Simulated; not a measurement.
`O=[CH][GeH2][Cl]` + `OC(F)(F)F` → `FC(F)(F)[O][GeH2][Cl]` + `C=O`  (ligand exchange at a Ge–C bond)

Isolated molecules relaxed with PBE0-D4/def2-TZVP; ΔE leaves out vibrations. CCSD(T)/CBS adds triple-zeta CCSD(T) − MP2 to the extrapolated MP2 energy (def2 sets, frozen cores). This one scheme is used for every species. DFT in def2-TZVPP. For Ge outer-core shells are correlated without core-valence functions, which leaves a few kJ/mol of doubt a bond. Scalar relativity is left out up to krypton. One conformer a species, not always the lowest.

`O=[CH][GeH2][Cl]`:

Cartesian coordinates in Å:
```
O 2.056 -0.470 -0.478
C 0.969 -0.058 -0.761
Ge -0.510 -0.030 0.597
Cl -2.230 0.795 -0.408
H 0.738 0.323 -1.782
H -0.863 -1.449 1.057
H -0.161 0.889 1.774
```

`OC(F)(F)F`:

Z-matrix (Å, degrees):
```
C
F 1 1.340
F 1 1.319 2 108.6
O 1 1.341 2 112.3 3 -120.0
F 1 1.340 2 106.5 3 116.8
H 4 0.964 1 109.1 2 -59.9
```

`FC(F)(F)[O][GeH2][Cl]`:

```xyz
9

F     1.516    0.283   -0.878
C     1.302   -0.070    0.406
F     2.196    0.571    1.152
F     1.562   -1.377    0.494
O     0.073    0.225    0.814
Ge   -1.376    0.255   -0.255
Cl   -1.637   -1.691   -1.085
H    -2.492    0.552    0.738
H    -1.145    1.252   -1.387
```

`C=O`:

Z-matrix (Å, degrees):
```
C
O 1 1.195
H 1 1.109 2 122.0
H 1 1.109 2 122.0 3 -180.0
```

Problem. Is it downhill or uphill in electronic energy at CCSD(T)/CBS, and by how much? (Estimate.)

Solution. Computed: Downhill: ΔE = -13.6 kcal/mol.

Problem. What do these levels give: PBE-D4, r2SCAN-D4, PBE0-D4, PBE, SCS-MP2/def2-TZVPP, SCS-MP2/def2-QZVPP? (An estimate is asked.)

Solution. The calculation gave: PBE-D4 -10.1, r2SCAN-D4 -12.4, PBE0-D4 -11.4, PBE -9.3, SCS-MP2/def2-TZVPP -15.2, SCS-MP2/def2-QZVPP -15.0 kcal/mol.

Largest T1 diagnostic among the species: 0.015.

In def2-TZVPP, CCSD(T) changes the Hartree–Fock value by +2.6 kcal/mol (the triples alone add +0.3 kcal/mol) and MP2 changes it by +2.1 kcal/mol. The D4 term adds −1.2 kcal/mol with B3LYP and −0.7 kcal/mol with PBE0; it sums over pairs of atoms, weighted by their polarisabilities, and B3LYP, whose exchange is more repulsive, gets the larger term. From PBE to PBE0 (25 % exact exchange), in def2-TZVPP and without D4, ΔE moves by −1.4 kcal/mol.

B3LYP here is the variant with VWN-RPA as its local correlation; programs differ in this.

Wall-clock times of runs on species here (4 to 9 atoms): PBE-D4/def2-TZVPP single point (4 runs), 0.4 to 2.9 s each on 2 threads, plus one NVIDIA H100 GPU for one of the runs; r2SCAN-D4/def2-TZVPP single point (4 runs), 0.75 to 6 s each on 2 threads, plus one NVIDIA H100 GPU for one of the runs; CCSD(T)/def2-TZVPP single point (4 runs), 1 s to 1.8 min each on 2 threads, plus one NVIDIA H100 GPU for one of the runs; PBE0-D4/def2-TZVP vibrational analysis (3 runs), 4 s to 2.1 min each on 2 threads. They ran on AMD EPYC 7R13 or Arm Neoverse V2 (where recorded). Some hosts and some GPUs were shared, so the times are rough. The program was a development build.
